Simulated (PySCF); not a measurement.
This PySCF input asks for the NMR shieldings of `InChI=1S/C4H7NSeSi/c1-7-3-4(2-5)6-7/h4,7H,3H2,1H3/t4-,7+/m0/s1`; the geometry comes from GFN2-xTB.

```python
import basis_set_exchange as bse
import numpy as np
from pyscf import gto, dft
from pyscf.prop import nmr

atoms = """
C    -2.159427    0.300254    0.903207
Si   -0.887454    0.604621   -0.466873
C     0.445916   -0.747391   -0.690592
C     1.702539    0.075098   -0.353138
C     2.453382   -0.475533    0.728958
N     3.012285   -0.936517    1.615373
Se    0.939824    1.884141    0.166747
H    -1.684107   -0.060306    1.811839
H    -2.897323   -0.431537    0.592238
H    -2.682527    1.220445    1.143481
H    -1.452340    1.076015   -1.734368
H     0.336675   -1.580266    0.004275
H     0.514477   -1.169844   -1.691188
H     2.357403    0.240346   -1.212047
"""
names = dict.fromkeys(["C", "Si", "N", "Se", "H"], "pcSseg-1")
basis = {el: gto.basis.parse(bse.get_basis(n, elements=[el], fmt="nwchem")) for el, n in names.items()}
mol = gto.M(atom=atoms, basis=basis, charge=0, verbose=0)
mf = dft.RKS(mol, xc="PBE0")
mf.grids.level = 2
mf.grids.alignment = dft.numint.BLKSIZE   # the property module wants whole blocks of grid points
mf.conv_tol = 1e-9
mf.kernel()

calc = nmr.RKS(mf)   # GIAO
C = mf.mo_coeff
Co = C[:, mf.mo_occ > 0]
resp = mf.gen_response(singlet=True, hermi=2)
def vind(x):   # induced exchange potential for any number of trial vectors
    d = np.einsum("pi,xij,qj->xpq", C, 2 * x.reshape(-1, C.shape[1], Co.shape[1]), Co, optimize=True)
    return np.einsum("xpq,pi,qj->xij", resp(d - d.transpose(0, 2, 1)), C, Co, optimize=True).ravel()
mo1, _ = nmr.rhf.solve_mo1(calc, with_cphf=vind)
sigma = calc.kernel(mo1)
for i, s in enumerate(sigma):   # ppm
    print("%2d %-2s %9.2f" % (i, mol.atom_pure_symbol(i), np.trace(s) / 3))
```

**Question.** Give the expected output.

**Answer.** 
```
 0 C     181.57
 1 Si    353.63
 2 C     161.82
 3 C     165.04
 4 C      59.35
 5 N     -40.94
 6 Se   1546.85
 7 H      30.64
 8 H      31.18
 9 H      30.94
10 H      26.01
11 H      29.44
12 H      29.20
13 H      27.58
```

These numbers come from an equivalent density-fitted implementation of the same equations, which agrees with the script to about 0.01 ppm for H and up to a few tenths of a ppm for heavy atoms, so last digits may differ.

Relativistic effects, spin–orbit coupling among them, are left out; they matter for Se and for the light atoms bonded to it.

Size and cost of the density-fitted run: 185 basis functions, 55 s wall time on 1 thread of an Arm Neoverse N1, shared host; peak memory 0.77 GiB.
